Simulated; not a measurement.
Question: These are the eigenvalues of the occupied orbitals of an atom or ion with whole-number occupations (hartree). Calculated with a radial shooting solver on a logarithmic mesh with Libxc functionals: scalar-relativistic Kohn-Sham, LB94 model potential, spin-polarised, spherical densities, finite nucleus; Fermi nuclear charge, rms radius of each element as measured or else 0.836 A^(1/3) + 0.57 fm.

| orbital | eigenvalue |
|---|---|
| 1s down | -3617.648 |
| 1s up | -3617.641 |
| 2s up | -725.3100 |
| 2s down | -725.2638 |
| 2p up | -629.8840 |
| 2p down | -629.8521 |
| 3s up | -238.2617 |
| 3s down | -238.2360 |
| 3p up | -211.0370 |
| 3p down | -211.0116 |
| 3d up | -185.1158 |
| 3d down | -185.0341 |
| 4s up | -109.1293 |
| 4s down | -108.9193 |
| 4p up | -99.18862 |
| 4p down | -98.96308 |
| 4d up | -89.00263 |

Which element is it, and in what charge state? The configuration may be excited. Open shells, if any, are filled with parallel spins first.

Answer: Z = 85, astatine, charge +46: At46+ in [Kr] 4d3. The list shows which subshells hold electrons but not how many an open one holds; the 1s level, -3617.6 hartree, gives Z - s = 85.1 by -(Z - s)^2/2, which with screening and relativity narrows Z to a few neighbours, and the depths of the outer levels then fix element, charge and occupations together.

Time and hardware: the run behind this took 0.17 s on one thread (processor not recorded).
